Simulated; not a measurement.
Born–Oppenheimer molecular dynamics of CH5F3SSi (11 atoms, charge 0, multiplicity 1). It starts from a rough guess of a transition structure, not a stationary point.

The calculation used an electronic-structure code, UKS B3LYP-D4/STO-3G.

```yaml
ensemble: NVE (velocity Verlet)
time_step: 0.5 fs
steps_asked: 150
starting_velocities_drawn_for: 600 K
seed: 687217
```

Frames 1 fs apart, positions in Å, forces in eV/Å.

Velocities at 50 fs (Å/ps):

```
Si -8.99 10.74 -16.92
C 28.58 -3.65 34.92
F -3.62 -0.45 -7.50
F 2.34 -4.68 -4.71
F -2.72 2.52 10.84
H 46.09 -100.52 -18.13
S -4.94 -2.96 1.20
H 28.15 19.96 1.30
H 20.60 -26.62 2.38
H 33.85 2.36 38.34
H 13.74 -7.48 19.07
```

```xyz
11
Properties=species:S:1:pos:R:3:forces:R:3 time_fs=50 energy_less_start_eV=-2.535 T=2776
Si -1.049 0.196 -1.263 0.90 1.71 1.61
C 1.834 -0.916 1.950 -1.28 -2.10 -2.83
F -2.063 0.433 -2.525 0.29 -0.18 0.10
F 0.572 0.181 -1.389 1.24 0.07 -2.29
F -1.120 -1.197 -0.528 -1.50 -2.98 0.34
H 1.801 -0.604 2.976 -0.29 0.25 0.95
S -0.841 1.465 0.469 -0.11 1.48 -0.71
H 0.789 -1.137 1.490 1.72 0.48 1.38
H 2.428 -1.885 1.842 -0.56 1.55 0.20
H 2.244 -0.117 1.312 0.37 -0.17 0.24
H 0.282 1.939 -0.221 -0.78 -0.11 1.01
11
Properties=species:S:1:pos:R:3:forces:R:3 time_fs=51 energy_less_start_eV=-2.310 T=2588
Si -1.058 0.207 -1.280 1.47 0.92 2.40
C 1.863 -0.920 1.983 -0.89 -3.25 -6.65
F -2.067 0.432 -2.533 0.04 -0.12 -0.23
F 0.575 0.176 -1.394 0.88 0.10 -2.24
F -1.123 -1.195 -0.517 -1.46 -2.26 -0.07
H 1.845 -0.702 2.967 -0.47 1.31 4.42
S -0.846 1.462 0.470 -0.10 1.45 -0.77
H 0.826 -1.114 1.498 1.61 0.38 1.53
H 2.446 -1.904 1.845 -0.69 1.81 0.10
H 2.280 -0.116 1.352 0.39 -0.22 0.54
H 0.292 1.931 -0.198 -0.78 -0.12 0.96
11
Properties=species:S:1:pos:R:3:forces:R:3 time_fs=52 energy_less_start_eV=-2.264 T=2550
Si -1.066 0.218 -1.295 2.03 0.17 3.17
C 1.890 -0.928 2.012 -0.37 -2.94 -7.21
F -2.070 0.432 -2.540 -0.21 -0.05 -0.54
F 0.578 0.171 -1.401 0.53 0.14 -2.19
F -1.127 -1.194 -0.506 -1.42 -1.55 -0.47
H 1.885 -0.788 2.999 -0.50 1.44 5.17
S -0.851 1.460 0.470 -0.31 1.33 -0.69
H 0.877 -1.089 1.520 0.90 0.16 1.33
H 2.457 -1.905 1.849 -0.52 1.53 -0.10
H 2.319 -0.117 1.397 0.44 -0.16 0.74
H 0.295 1.921 -0.165 -0.57 -0.05 0.78
11
Properties=species:S:1:pos:R:3:forces:R:3 time_fs=53 energy_less_start_eV=-2.450 T=2702
Si -1.074 0.229 -1.310 2.57 -0.52 3.88
C 1.917 -0.937 2.034 0.41 -1.73 -3.49
F -2.074 0.431 -2.548 -0.43 0.01 -0.82
F 0.581 0.167 -1.408 0.18 0.18 -2.14
F -1.131 -1.194 -0.496 -1.38 -0.91 -0.85
H 1.920 -0.861 3.077 -0.48 1.11 2.25
S -0.856 1.458 0.471 -0.73 1.14 -0.51
H 0.937 -1.061 1.556 -0.42 -0.08 0.76
H 2.464 -1.893 1.852 -0.07 0.73 -0.36
H 2.363 -0.119 1.449 0.52 0.00 0.79
H 0.292 1.912 -0.124 -0.16 0.08 0.49
11
Properties=species:S:1:pos:R:3:forces:R:3 time_fs=54 energy_less_start_eV=-2.410 T=2668
Si -1.081 0.241 -1.323 3.05 -1.13 4.47
C 1.944 -0.948 2.054 1.29 -0.46 0.97
F -2.078 0.431 -2.557 -0.61 0.06 -1.04
F 0.585 0.162 -1.417 -0.14 0.21 -2.08
F -1.136 -1.195 -0.485 -1.33 -0.34 -1.19
H 1.951 -0.922 3.177 -0.44 0.96 -1.12
S -0.861 1.456 0.472 -1.25 0.92 -0.28
H 0.992 -1.035 1.598 -1.99 -0.24 0.00
H 2.470 -1.873 1.852 0.53 -0.42 -0.64
H 2.412 -0.120 1.508 0.55 0.19 0.74
H 0.288 1.903 -0.079 0.35 0.25 0.17
11
Properties=species:S:1:pos:R:3:forces:R:3 time_fs=55 energy_less_start_eV=-2.155 T=2454
Si -1.086 0.251 -1.335 3.44 -1.64 4.93
C 1.973 -0.959 2.075 1.65 0.52 3.79
F -2.082 0.430 -2.565 -0.74 0.10 -1.19
F 0.588 0.158 -1.426 -0.43 0.25 -2.02
F -1.142 -1.196 -0.476 -1.29 0.15 -1.48
H 1.978 -0.975 3.267 -0.35 0.92 -3.15
S -0.867 1.455 0.472 -1.72 0.74 -0.09
H 1.029 -1.010 1.640 -2.86 -0.22 -0.50
H 2.480 -1.858 1.846 1.03 -1.47 -0.85
H 2.465 -0.121 1.575 0.48 0.28 0.67
H 0.287 1.897 -0.032 0.79 0.38 -0.10
11
Properties=species:S:1:pos:R:3:forces:R:3 time_fs=56 energy_less_start_eV=-2.027 T=2346
Si -1.091 0.262 -1.345 3.73 -2.07 5.24
C 2.003 -0.970 2.098 1.09 0.79 4.58
F -2.087 0.430 -2.575 -0.79 0.12 -1.25
F 0.591 0.154 -1.437 -0.69 0.28 -1.96
F -1.149 -1.196 -0.467 -1.24 0.57 -1.73
H 2.001 -1.018 3.327 -0.23 0.88 -3.96
S -0.873 1.454 0.472 -1.93 0.67 -0.01
H 1.040 -0.988 1.678 -2.27 -0.09 -0.39
H 2.501 -1.857 1.831 1.08 -1.78 -0.89
H 2.524 -0.118 1.648 0.28 0.22 0.61
H 0.293 1.894 0.013 0.97 0.40 -0.24
11
Properties=species:S:1:pos:R:3:forces:R:3 time_fs=57 energy_less_start_eV=-2.124 T=2426
Si -1.094 0.271 -1.354 3.90 -2.41 5.38
C 2.033 -0.980 2.125 0.11 0.33 3.82
F -2.092 0.429 -2.585 -0.77 0.13 -1.22
F 0.594 0.150 -1.449 -0.90 0.31 -1.89
F -1.156 -1.197 -0.459 -1.19 0.91 -1.94
H 2.022 -1.054 3.350 -0.10 0.77 -3.87
S -0.880 1.453 0.473 -1.75 0.75 -0.06
H 1.029 -0.967 1.713 -0.62 0.01 0.07
H 2.531 -1.871 1.808 0.58 -1.10 -0.61
H 2.584 -0.114 1.727 -0.01 0.02 0.54
H 0.309 1.895 0.057 0.77 0.29 -0.23
11
Properties=species:S:1:pos:R:3:forces:R:3 time_fs=58 energy_less_start_eV=-2.277 T=2555
Si -1.096 0.280 -1.360 3.94 -2.68 5.36
C 2.064 -0.990 2.155 -0.59 -0.34 2.00
F -2.097 0.429 -2.595 -0.67 0.12 -1.08
F 0.596 0.146 -1.462 -1.08 0.34 -1.82
F -1.164 -1.197 -0.452 -1.14 1.18 -2.10
H 2.042 -1.082 3.337 0.01 0.55 -2.86
S -0.887 1.452 0.473 -1.28 0.94 -0.17
H 1.012 -0.945 1.748 1.04 0.01 0.47
H 2.567 -1.896 1.780 -0.16 0.07 -0.07
H 2.645 -0.109 1.811 -0.35 -0.26 0.42
H 0.331 1.898 0.098 0.27 0.07 -0.14
11
Properties=species:S:1:pos:R:3:forces:R:3 time_fs=59 energy_less_start_eV=-2.306 T=2579
Si -1.097 0.288 -1.365 3.86 -2.89 5.20
C 2.094 -1.001 2.187 -0.83 -0.67 -0.78
F -2.103 0.429 -2.607 -0.49 0.11 -0.86
F 0.598 0.142 -1.475 -1.22 0.36 -1.74
F -1.172 -1.196 -0.446 -1.08 1.39 -2.23
H 2.062 -1.104 3.297 0.06 0.15 -0.64
S -0.895 1.452 0.473 -0.69 1.17 -0.27
H 1.006 -0.924 1.787 2.15 -0.03 0.63
H 2.601 -1.921 1.751 -0.77 1.11 0.52
H 2.703 -0.107 1.899 -0.65 -0.52 0.23
H 0.356 1.903 0.139 -0.33 -0.18 -0.06
11
Properties=species:S:1:pos:R:3:forces:R:3 time_fs=60 energy_less_start_eV=-2.131 T=2431
Si -1.096 0.294 -1.368 3.66 -3.04 4.91
C 2.124 -1.012 2.218 -0.70 -0.44 -4.32
F -2.108 0.428 -2.618 -0.26 0.10 -0.56
F 0.599 0.139 -1.490 -1.31 0.38 -1.67
F -1.181 -1.195 -0.441 -1.02 1.55 -2.32
H 2.082 -1.126 3.251 0.00 -0.50 2.77
S -0.902 1.452 0.474 -0.19 1.37 -0.30
H 1.019 -0.903 1.833 2.58 -0.06 0.55
H 2.628 -1.935 1.727 -1.10 1.71 0.97
H 2.754 -0.110 1.989 -0.83 -0.68 -0.01
H 0.378 1.905 0.178 -0.84 -0.38 -0.02
11
Properties=species:S:1:pos:R:3:forces:R:3 time_fs=61 energy_less_start_eV=-1.949 T=2280
Si -1.094 0.300 -1.369 3.37 -3.15 4.52
C 2.153 -1.023 2.246 -0.32 0.11 -6.65
F -2.115 0.428 -2.630 0.02 0.07 -0.20
F 0.600 0.135 -1.505 -1.37 0.39 -1.58
F -1.191 -1.193 -0.438 -0.96 1.66 -2.38
H 2.103 -1.152 3.232 -0.09 -1.18 5.47
S -0.910 1.452 0.474 0.12 1.49 -0.26
H 1.056 -0.882 1.883 2.33 -0.05 0.27
H 2.645 -1.933 1.712 -1.12 1.79 1.16
H 2.798 -0.119 2.079 -0.85 -0.65 -0.29
H 0.393 1.904 0.217 -1.14 -0.50 -0.05
```

Of the whole run (75 fs, mean temperature of the second half 2698 K): The conserved energy stayed within 0.66 meV per atom of its start (net change 0.43 meV per atom), so the integration is sound. The kinetic energy rose, since the run started high on the potential surface and went downhill. It ends in pieces (CH4 + F3HSSi), so much of that is their flight and rotation, not heat. A run of 0.075 ps of so small a system gives no equilibrium averages. The orbitals were unrestricted but ended closed-shell. Limits of this set-up: minimal basis.

Time of the run: 10 min on 1 thread of Arm Neoverse V2 (shared host), peak memory 0.17 GiB.
